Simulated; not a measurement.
A first, cheap relaxation of `CC(C)CSCC(C)C`.

```yaml
crystal:
  periodic: [false, false, false]
  atoms:
    - {symbol: C, position_ang: [-1.682330, -2.364450, -0.881350]}
    - {symbol: C, position_ang: [-0.313300, -1.726210, -0.654340]}
    - {symbol: C, position_ang: [0.800830, -2.751520, -0.836240]}
    - {symbol: C, position_ang: [-0.123170, -0.559590, -1.620730]}
    - {symbol: S, position_ang: [1.370150, 0.432810, -1.267300]}
    - {symbol: C, position_ang: [0.653910, 1.886390, -0.433770]}
    - {symbol: C, position_ang: [0.070360, 1.606560, 0.947810]}
    - {symbol: C, position_ang: [1.147820, 1.096990, 1.899330]}
    - {symbol: C, position_ang: [-0.574520, 2.880480, 1.491450]}
    - {symbol: H, position_ang: [-2.480880, -1.646210, -0.704620]}
    - {symbol: H, position_ang: [-1.821970, -3.204960, -0.205750]}
    - {symbol: H, position_ang: [-1.766420, -2.727330, -1.903830]}
    - {symbol: H, position_ang: [-0.269060, -1.345470, 0.371520]}
    - {symbol: H, position_ang: [1.771000, -2.274300, -0.718120]}
    - {symbol: H, position_ang: [0.752990, -3.190820, -1.830740]}
    - {symbol: H, position_ang: [0.711820, -3.548140, -0.101000]}
    - {symbol: H, position_ang: [-0.001640, -0.932720, -2.638250]}
    - {symbol: H, position_ang: [-0.971490, 0.123630, -1.594830]}
    - {symbol: H, position_ang: [-0.100920, 2.304460, -1.102220]}
    - {symbol: H, position_ang: [1.484020, 2.589260, -0.358890]}
    - {symbol: H, position_ang: [-0.708930, 0.842260, 0.851290]}
    - {symbol: H, position_ang: [0.713970, 0.826160, 2.859230]}
    - {symbol: H, position_ang: [1.899340, 1.866220, 2.063390]}
    - {symbol: H, position_ang: [1.641120, 0.222760, 1.480590]}
    - {symbol: H, position_ang: [-1.367130, 3.226910, 0.831110]}
    - {symbol: H, position_ang: [0.167110, 3.671250, 1.582460]}
    - {symbol: H, position_ang: [-1.002670, 2.695580, 2.473780]}
basis:
  gaussian: {orbitals: def2-SVP}
hamiltonian: {xc: pbe, dispersion: d4}
relax: {f_tol: 0.03, max_steps: 200}
```

```sh
$ dft run in.yaml --threads 5 --pin off --events-out ev --progress --plain --max-ram 66560MiB --backend cuda --devices 0, --max-vram 37GiB
```

Output, abridged:

```
Functional definition: PBE
mean field -19399.02916357 eV, -712.9011726270 hartree, gradient 1.0e-5 eV, S^2 0.000000; 0 other end points of the search recorded, 0 dependent functions left out
relax step   1: F+E_penalty+E_count = -19399.72915616 eV  Δ(F+E_penalty+E_count) = +0.000e0 eV  max|allowed force component| = 9.148e-1 eV/Å  Δτ_max = 0.0000 Å  (31 SCF iters, accepted)
mean field -19399.20582114 eV, -712.9076646728 hartree, gradient 2.6e-5 eV, S^2 0.000000; 0 other end points of the search recorded, 0 dependent functions left out
relax step   2: F+E_penalty+E_count = -19399.89530792 eV  Δ(F+E_penalty+E_count) = -1.662e-1 eV  max|allowed force component| = 2.327e-1 eV/Å  Δτ_max = 0.0822 Å  (29 SCF iters, accepted)
mean field -19399.22189008 eV, -712.9082551954 hartree, gradient 7.5e-6 eV, S^2 0.000000; 0 other end points of the search recorded, 0 dependent functions left out
relax step   3: F+E_penalty+E_count = -19399.91113155 eV  Δ(F+E_penalty+E_count) = -1.582e-2 eV  max|allowed force component| = 6.128e-2 eV/Å  Δτ_max = 0.0423 Å  (31 SCF iters, accepted)
mean field -19399.22270662 eV, -712.9082852028 hartree, gradient 7.5e-6 eV, S^2 0.000000; 0 other end points of the search recorded, 0 dependent functions left out
relax step   4: F+E_penalty+E_count = -19399.91255273 eV  Δ(F+E_penalty+E_count) = -1.421e-3 eV  max|allowed force component| = 4.191e-2 eV/Å  Δτ_max = 0.0238 Å  (31 SCF iters, accepted)
mean field -19399.22299944 eV, -712.9082959638 hartree, gradient 7.5e-6 eV, S^2 0.000000; 0 other end points of the search recorded, 0 dependent functions left out
relax step   5: F+E_penalty+E_count = -19399.91379065 eV  Δ(F+E_penalty+E_count) = -1.238e-3 eV  max|allowed force component| = 2.701e-2 eV/Å  Δτ_max = 0.0581 Å  (30 SCF iters, accepted)
mean field -19399.22308078 eV, -712.9082989531 hartree, gradient 7.5e-6 eV, S^2 0.000000; 0 other end points of the search recorded, 0 dependent functions left out
relax step   6: F+E_penalty+E_count = -19399.91532624 eV  Δ(F+E_penalty+E_count) = -1.536e-3 eV  max|allowed force component| = 3.244e-2 eV/Å  Δτ_max = 0.0898 Å  (29 SCF iters, accepted)
mean field -19399.22334815 eV, -712.9083087787 hartree, gradient 7.5e-6 eV, S^2 0.000000; 0 other end points of the search recorded, 0 dependent functions left out
relax step   7: F+E_penalty+E_count = -19399.91602889 eV  Δ(F+E_penalty+E_count) = -7.026e-4 eV  max|allowed force component| = 4.556e-2 eV/Å  Δτ_max = 0.0652 Å  (30 SCF iters, accepted)
mean field -19399.22418453 eV, -712.9083395151 hartree, gradient 7.4e-6 eV, S^2 0.000000; 0 other end points of the search recorded, 0 dependent functions left out
relax step   8: F+E_penalty+E_count = -19399.91648033 eV  Δ(F+E_penalty+E_count) = -4.514e-4 eV  max|allowed force component| = 3.264e-2 eV/Å  Δτ_max = 0.0262 Å  (31 SCF iters, accepted)
mean field -19399.22510215 eV, -712.9083732368 hartree, gradient 7.4e-6 eV, S^2 0.000000; 0 other end points of the search recorded, 0 dependent functions left out
relax step   9: F+E_penalty+E_count = -19399.91683865 eV  Δ(F+E_penalty+E_count) = -3.583e-4 eV  max|allowed force component| = 7.328e-3 eV/Å  Δτ_max = 0.0373 Å  (30 SCF iters, accepted)
mean field -19399.22510215 eV, -712.9083732368 hartree, gradient 2.2e-5 eV, S^2 0.000000; 1 other end points of the search recorded, 0 dependent functions left out
Total energy: -19399.91688420 eV, -712.9337957584 hartree
Atom 0 at    -1.697500    -2.412753    -1.007610 Å, force     0.000110     0.003972    -0.002160 eV/Å
Atom 1 at    -0.379516    -1.695258    -0.686030 Å, force     0.004058    -0.007328     0.001719 eV/Å
Atom 2 at     0.799803    -2.672419    -0.651247 Å, force    -0.005623     0.007018     0.000028 eV/Å
Atom 3 at    -0.144509    -0.559774    -1.699458 Å, force    -0.000207     0.001847    -0.002553 eV/Å
Atom 4 at     1.319574     0.504570    -1.403686 Å, force    -0.004904     0.003138     0.001595 eV/Å
Atom 5 at     0.580476     1.886944    -0.458735 Å, force     0.002660    -0.001561    -0.002387 eV/Å
Atom 6 at     0.107602     1.598908     0.977289 Å, force     0.001622     0.002567     0.000413 eV/Å
Atom 7 at     1.231594     1.050469     1.860098 Å, force    -0.001172     0.003311    -0.002734 eV/Å
Atom 8 at    -0.513052     2.869212     1.575619 Å, force    -0.001180    -0.003280     0.002451 eV/Å
Atom 9 at    -2.560497    -1.714945    -0.990838 Å, force     0.003653    -0.003053     0.000483 eV/Å
Atom 10 at    -1.902382    -3.221933    -0.277199 Å, force    -0.001233    -0.000368    -0.002009 eV/Å
Atom 11 at    -1.660946    -2.876799    -2.016824 Å, force    -0.000753     0.000810     0.004571 eV/Å
Atom 12 at    -0.473836    -1.233885     0.322347 Å, force    -0.001500     0.000233    -0.004082 eV/Å
Atom 13 at     1.748060    -2.138861    -0.437468 Å, force    -0.000843    -0.001257     0.000033 eV/Å
Atom 14 at     0.913060    -3.189383    -1.628898 Å, force     0.000113     0.000011     0.002535 eV/Å
Atom 15 at     0.656216    -3.450289     0.125946 Å, force    -0.000895    -0.000274    -0.002581 eV/Å
Atom 16 at     0.004805    -0.994536    -2.712257 Å, force     0.000918    -0.000113     0.002973 eV/Å
Atom 17 at    -1.034266     0.102476    -1.768925 Å, force     0.002803    -0.001007     0.001091 eV/Å
Atom 18 at    -0.252121     2.311078    -1.061598 Å, force     0.002928    -0.001842     0.001747 eV/Å
Atom 19 at     1.384250     2.655952    -0.443306 Å, force    -0.004129    -0.001965     0.001846 eV/Å
Atom 20 at    -0.695371     0.829185     0.915895 Å, force     0.003343     0.000450     0.000991 eV/Å
Atom 21 at     0.857352     0.787622     2.870394 Å, force     0.001451     0.000956    -0.002476 eV/Å
Atom 22 at     2.037662     1.805512     1.985175 Å, force    -0.001806    -0.001981    -0.000448 eV/Å
Atom 23 at     1.687617     0.147647     1.406825 Å, force     0.000447    -0.000214     0.001435 eV/Å
Atom 24 at    -1.348280     3.251767     0.953042 Å, force     0.001646    -0.000455     0.000910 eV/Å
Atom 25 at     0.243436     3.679115     1.657150 Å, force    -0.002545    -0.000930    -0.000832 eV/Å
Atom 26 at    -0.909221     2.680379     2.594281 Å, force     0.001038     0.001313    -0.002560 eV/Å
Dipole moment:    -0.299403     0.032033     0.119680 e Å
```

Hardware: 5 threads of an AMD EPYC 7R13 on a shared host and a share of an NVIDIA H100 80 GB. Wall time 21 s, peak host memory 0.88 GiB.
